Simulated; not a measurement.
## Ligand exchange: C2H6FIn + SiH(NH2)(SiH3)2 → C2H8InN + SiH(SiH3)2F

Species: C2H6FIn `C[CH2][InH][F]`, singlet; SiH(NH2)(SiH3)2, singlet; C2H8InN `C[CH2][InH][NH2]`, singlet; SiH(SiH3)2F, singlet. The partners trade F for NH2: In–F and Si–NH2 bonds give way to In–NH2 and Si–F.

Shapes, held fixed at every level: PBE0-D4/def2-TZVP. Flexible molecules stand in one conformer, not always the lowest. Programs: an electronic-structure code. The zero-point and thermal change to 298 K, harmonic and unscaled (PBE0-D4/def2-TZVP), is -0.8 kJ/mol.

Task: Estimate ΔH(298 K) of this reaction.

Result: The highest level, CCSD(T)/def2-TZVPP, gives ΔH(298 K) = -18.9 kJ/mol; the levels span -18.9 to +0.1. They disagree on the sign: 1 of 7 are positive. The column of differences is taken from that level and isn't an error. No measured value is set beside it here. For atoms past krypton def2 sets carry core potentials with scalar relativity. Outer-core shells of In are correlated, in sets that cover them unevenly. CCSD(T)/def2-TZVPP lies outside the range of all other levels here, so it shouldn't be taken on trust. Core time is wall time times threads, on shared x86 and Arm servers, and rough.

```csv
level,kind,ΔH(298 K) (kJ/mol),less CCSD(T)/def2-TZVPP,core time (sum over the molecules)
HF/def2-SVP,Hartree–Fock,+0.1,+19.0,–
SPW92/def2-TZVPP,LDA,-13.6,+5.3,15 s
PBE-D4/def2-TZVPP,GGA,-5.9,+13.0,27 s
B3LYP-D4/def2-TZVPP,global hybrid,-9.4,+9.5,51 s
r2SCAN0-D4/def2-TZVPP,global hybrid,-10.4,+8.5,49 s
wB97X-V/def2-TZVPP,range-separated hybrid,-10.8,+8.1,83 s
CCSD(T)/def2-TZVPP,coupled cluster or CI,-18.9,0.0,37 min
```

Time and hardware: 32 timed runs behind this (inputs of 10 to 13 atoms) took 0.6 s to 5.8 min of wall time each (median 3.4 s), on 4 threads of various AMD EPYC, Arm Neoverse and Intel Xeon processors (where recorded). Among them: PBE-D4/def2-TZVPP single point (4 runs), 1.1 to 2.4 s each; PBE0-D4/def2-TZVP vibrational analysis (4 runs), 63 s to 2.1 min each. Each time covers all that its run computed. Some hosts were shared, so the times are rough. The program was a development build.
